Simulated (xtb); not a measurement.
Al2Br6, singlet, geometry from GFN2-xTB (such geometries of metal compounds can be far from the true shape); GFN-FF run with xtb.

The xtb input:
```
$ xtb mol.xyz --gfnff --json

# file mol.xyz
8

Al     1.76634901    -0.01574211    -0.03442948
Al    -1.73190687    -0.00335535    -0.00237179
Br     0.02320804     1.74316267    -0.03587560
Br     2.71911860     0.00299262     1.99039417
Br     2.66412373    -0.04103957    -2.08418245
Br     0.01112647    -1.76187084     0.01362717
Br    -2.64733679     0.03533373     2.03921336
Br    -2.66715611    -0.03558761    -2.03533780
```

Output, abridged:

```
   ID    Z sym.   atoms
    1   13 Al     1, 2
    2   35 Br     3-8

           -------------------------------------------------
          |                Calculation Setup                |
           -------------------------------------------------

          ==================== Thresholds ====================
          CN  :   150.00000
          rep :   500.00000
          disp:  2500.00000
          HB1 :   250.00000
          HB2 :   450.00000

          Pauling EN used:
          Z :13  EN :  1.61
          Z :35  EN :  2.96
          electric field strengths (au): 0.000

           -------------------------------------------------
          |           Force Field Initialization            |
           -------------------------------------------------

          distances ...
          ----------------------------------------
          generating topology and atomic info file ...
          pair mat ...
          computing topology distances matrix with Floyd-Warshall algo ...
          making topology EEQ charges ...
          #fragments for EEQ constrain: 1
          ----------------------------------------
          generating topology and atomic info file ...
          pair mat ...
          computing topology distances matrix with Floyd-Warshall algo ...
          making topology EEQ charges ...
          #fragments for EEQ constrain: 1
          rings ...
          # BATM   20
          # H in HB   0

  atom   neighbors  erfCN metchar sp-hybrid imet pi  qest     coordinates
    1  Al      4    3.49   0.08         3    1    0   0.075    3.337916   -0.029748   -0.065062
    2  Al      4    3.49   0.08         3    1    0   0.075   -3.272830   -0.006341   -0.004482
    3  Br      2    1.94   0.00         1    0    0   0.200    0.043857    3.294100   -0.067795
    4  Br      1    0.99   0.00         0    0    0  -0.137    5.138389    0.005655    3.761300
    5  Br      1    0.99   0.00         0    0    0  -0.137    5.034464   -0.077554   -3.938534
    6  Br      2    1.94   0.00         1    0    0   0.200    0.021026   -3.329453    0.025752
    7  Br      1    0.99   0.00         0    0    0  -0.137   -5.002741    0.066771    3.853555
    8  Br      1    0.99   0.00         0    0    0  -0.137   -5.040195   -0.067251   -3.846231

          #atoms :   8
          #bonds :   8
          #angl  :   14
          #tors  :   12
          #nmol  :   1
          #optfrag :   1
           -------------------------------------------------
          |                   G F N - F F                   |
          |          A general generic force-field          |
          |                  Version 1.0.3                  |
           -------------------------------------------------
          Number of HB bonds (bound hydrogen)     0
          Number of HB bonds (unbound hydrogen)   0
          Number of XB bonds                      80

         :::::::::::::::::::::::::::::::::::::::::::::::::::::
         ::                     SUMMARY                     ::
         :::::::::::::::::::::::::::::::::::::::::::::::::::::
         :: total energy              -0.350141476545 Eh    ::
         :: gradient norm              0.057590611420 Eh/a0 ::
         ::.................................................::
         :: bond energy               -0.359437609874 Eh    ::
         :: angle energy               0.000896864389 Eh    ::
         :: torsion energy             0.000408833782 Eh    ::
         :: repulsion energy           0.057579655865 Eh    ::
         :: electrostat energy        -0.037839757878 Eh    ::
         :: dispersion energy         -0.011033244879 Eh    ::
         :: HB energy                  0.000000000000 Eh    ::
         :: XB energy                  0.000000000000 Eh    ::
         :: bonded atm energy         -0.000716217950 Eh    ::
         :: external energy            0.000000000000 Eh    ::
         :: add. restraining           0.000000000000 Eh    ::
         :: total charge               0.000000000000 e     ::
         :::::::::::::::::::::::::::::::::::::::::::::::::::::

           -------------------------------------------------
          |                Property Printout                |
           -------------------------------------------------

molecular dipole:
                 x           y           z       tot (Debye)
 q only:        0.000       0.000       0.010       0.026

           -------------------------------------------------
          | TOTAL ENERGY               -0.350141476545 Eh   |
          | GRADIENT NORM               0.057590611420 Eh/α |
           -------------------------------------------------
########################################################################
[WARNING] Runtime exception occurred
-1- gfnff_setup: Could not read topology file.
########################################################################

normal termination of xtb
```
